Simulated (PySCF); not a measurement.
# Heteronuclear NMR

Atoms are numbered as in `[BH3-:1][N+:2]#[C:3][CH2:4][C:5](=[O:6])[N:7]([CH3:8])[CH3:9]`. Hydrogens are named by the atom that carries them.

Method: σ from GIAO-PBE0/pcSseg-1, PBE0-D3(BJ)/def2-SVP geometry, in PySCF 2.14.0 with density-fitted response routines (a single conformation, fast rotation and ring inversion assumed for equivalent nuclei, no solvent model, non-relativistic).

**Question.** Predict the ¹⁵N NMR data.

**Answer.** 
```
atoms                       environment  σ (ppm)  δ (ppm)
   N2  donor nitrogen of a Lewis adduct     19.7   -168.5
   N7               amide-type nitrogen    140.7   -279.2
```

Shieldings were converted by a linear fit to measured shifts: ¹⁵N (scatter 7.2 ppm rms vs CH3NO2, solution or neat liquid). Occasional misses reach two or three times the rms, and more in compound classes unlike the fitted ones.

On a 400 MHz spectrometer ¹⁵N resonates near 40.5 MHz, so 1 ppm is 40.5 Hz.

**Question.** Predict the ¹⁷O NMR data.

**Answer.** 
| atoms | environment | σ (ppm) | δ (ppm) |
| --- | --- | --- | --- |
| O6 | amide-type carbonyl oxygen | -105.0 | 357.7 |

Shieldings were converted by a linear fit to measured shifts: ¹⁷O (scatter 13.4 ppm rms, 14.2 ppm with the 1 outlier that the fit left out vs liquid water, solution or neat liquid). A few per cent of atoms miss by over 2 rms, more outside the fitted compound classes.

On a 500 MHz spectrometer ¹⁷O resonates near 67.8 MHz, so 1 ppm is 67.8 Hz.

The PBE0/pcSseg-1 NMR shielding run behind this (20 atoms in its input) took 35 s (wall time) on one thread of Intel Xeon Platinum 8581C, with a peak memory of 1 GiB. The host was shared, so the time is rough.
